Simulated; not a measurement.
`O[SiH2][SiH](O)[SiH3]` + `COB(O)S` → `COB(S)O[SiH3]` + `O[SiH2][SiH2]O`  (cleavage of the Si–Si bond)

Gas-phase electronic energies from the program, PBE0-D4/def2-TZVP geometries. CBS: MP2 limit from def2 TZ/QZ plus the TZ coupled-cluster correction, frozen cores. This one scheme is used for every species. Functionals use def2-TZVPP. B3LYP here is the variant with VWN-RPA as its local correlation; programs differ in this. One conformer a species, not always the lowest.

```csv
level,ΔE (kcal/mol),difference from CCSD(T)/CBS
PBE0-D4,-16.0,4.5
B3LYP-D4,-20.5,0.0
ωB97X-V,-19.8,0.7
ωB97M-V,-20.7,-0.2
r2SCAN,-18.5,2.0
PBE0,-16.1,4.4
B3LYP,-20.7,-0.2
HF/def2-TZVPP,-26.7,-6.2
MP2/def2-TZVPP,-22.1,-1.6
SCS-MP2/def2-TZVPP,-23.3,-2.8
CCSD/def2-TZVPP,-21.3,-0.8
HF/def2-QZVPP,-27.2,-6.7
SCS-MP2/def2-QZVPP,-23.4,-2.9
HF/CBS(def2),-27.3,-6.8
MP2/CBS(def2),-22.1,-1.6
CCSD/CBS(def2),-21.3,-0.8
CCSD(T)/CBS,-20.5,0
```

Largest T1 diagnostic among the species: 0.013.

From PBE to PBE0 (25 % exact exchange), in def2-TZVPP and without D4, ΔE moves by −1.9 kcal/mol. In def2-TZVPP, CCSD(T) changes the Hartree–Fock value by +6.2 kcal/mol (the triples alone add +0.8 kcal/mol) and MP2 changes it by +4.6 kcal/mol.

CCSD(T)/CBS has its own doubt, a few kJ/mol and more with outer-core shells, so smaller differences from it don't rank the levels.

Wall-clock times of runs on species here (10 to 13 atoms): PBE0-D4/def2-TZVPP single point (4 runs), 3.5 to 5.5 s each on 2 to 4 threads, plus one NVIDIA H100 GPU for one of the runs; PBE0-D4/def2-TZVP vibrational analysis, 3 min on 2 threads. They ran on AMD EPYC 7R13 or Arm Neoverse V1 (where recorded). Some hosts and some GPUs were shared with other jobs. The program was a development build.
